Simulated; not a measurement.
A set of 12 reactions (group exchange), with CCSD(T)/CBS values in kJ/mol:

| reaction | ΔE |
| --- | --- |
| `C=C=C[SeH]` + `FC(F)F` → `FC(F)(F)[SeH]` + `C=C=C` | 22.7 |
| `[GeH3][SeH]` + `CC(O)O` → `C[Se][GeH3]` + `OCO` | 27.0 |
| `C[Si](S)(Cl)Cl` + SiH₄ → `C[Si]([SiH3])(Cl)Cl` + H₂S | 62.5 |
| `OC(=S)[TeH]` + `CCC` → `CCC[TeH]` + `OC=S` | 5.6 |
| `C[CH2][Ge][OH]` + `CC` → `C[CH2][Ge][CH2]C` + H₂O | 108.5 |
| `C=CBB(C)F` + `C#C` → `BC=C` + `C#CB(C)F` | -74.4 |
| `C[SiH](N)[SiH2]O` + `NC[SiH3]` → `NC([SiH3])[SiH2]O` + `C[SiH2]N` | -13.4 |
| `OC(=S)[TeH]` + `[SiH3]O/C=C\S` → `[SiH3]O/C=C\[TeH]` + `OC(=S)S` | -32.9 |
| `COC(=O)CC#N` + `C[SiH](F)F` → `C[Si](F)(F)C#N` + `COC(C)=O` | -66.6 |
| `NC[SeH]` + `[CH3][Zn][F]` → `[F][Zn][CH2][SeH]` + CH₃NH₂ | 9.6 |
| `[CH3][Sc]([CH3])[Cl]` + `CCl` → `[CH3][Sc]([Cl])[Cl]` + `CC` | -260.1 |
| `[NH2][GeH2][CH2]O` + `BO` → `O[BH][GeH2][CH2]O` + NH₃ | 21.4 |

Computed with an electronic-structure code on PBE0-D4/def2-TZVP structures; ΔE is electronic, products minus reactants. CBS: MP2 limit from def2 TZ/QZ plus the TZ coupled-cluster correction, frozen cores. This one scheme is used for every species. Double bonds are as drawn, so ΔE can hold a change between cis and trans. DFT in def2-TZVPP. B3LYP here is the variant with VWN-RPA as its local correlation; programs differ in this. def2 core potentials past Kr. For Ge, Sc, Se, Te outer-core shells are correlated without core-valence functions, which leaves a few kJ/mol of doubt a bond. Scalar relativity is left out up to krypton. Each species was taken in one conformer, which may not be the lowest.

(1) Give the mean, mean absolute and largest difference (level minus CCSD(T)/CBS, kJ/mol) for: r2SCAN-D4, PBE0-D4, ωB97X-V, ωB97M-V, PBE, r2SCAN, B3LYP, MP2/def2-TZVPP, SCS-MP2/def2-TZVPP, HF/def2-QZVPP, MP2/def2-QZVPP, SCS-MP2/def2-QZVPP, HF/CBS(def2), CCSD/CBS(def2). (An estimate is asked.)

The largest T1 diagnostic in the set is 0.018, for `OC=S` (customary mark 0.02).

CCSD(T)/CBS is a level of theory with its own doubt, and the functionals carry their triple-zeta basis error, so these figures describe this set and don't rank the functionals.

Answers

(1) Computed: 
```tsv
level	mean	mean absolute	largest
r2SCAN-D4	2.3	5.4	15.4
PBE0-D4	1.6	3.8	10.7
ωB97X-V	1.3	3.8	12.3
ωB97M-V	0.6	3.7	10.0
PBE	3.9	7.6	17.1
r2SCAN	2.5	5.6	17.7
B3LYP	2.8	4.9	24.2
MP2/def2-TZVPP	0.6	5.3	10.4
SCS-MP2/def2-TZVPP	0.6	5.0	9.3
HF/def2-QZVPP	-1.0	9.2	20.4
MP2/def2-QZVPP	0.6	4.5	9.4
SCS-MP2/def2-QZVPP	0.7	4.2	8.0
HF/CBS(def2)	-1.0	9.2	20.5
CCSD/CBS(def2)	-0.5	0.9	-3.8
```

Wall times of runs on species here (3 to 15 atoms): PBE0-D4/def2-TZVPP single point (46 runs), 0.2 to 20 s each on 2 to 4 threads, plus one NVIDIA H100 GPU for 2 of the runs; wB97X-V/def2-TZVPP single point (46 runs), 0.45 to 19 s each on 2 to 4 threads, plus one NVIDIA H100 GPU for 2 of the runs; CCSD(T)/def2-QZVPP single point (12 runs), 1.4 s to 4.8 min each on 2 to 4 threads, plus one NVIDIA H100 GPU for one of the runs; PBE0-D4/def2-TZVP vibrational analysis (38 runs), 0.8 s to 3.3 min each on 2 to 4 threads, plus one NVIDIA H100 GPU for 2 of the runs. They ran on various AMD EPYC, Arm Neoverse and Intel Xeon processors (where recorded). Some hosts and some GPUs were shared with other jobs. The program was a development build.
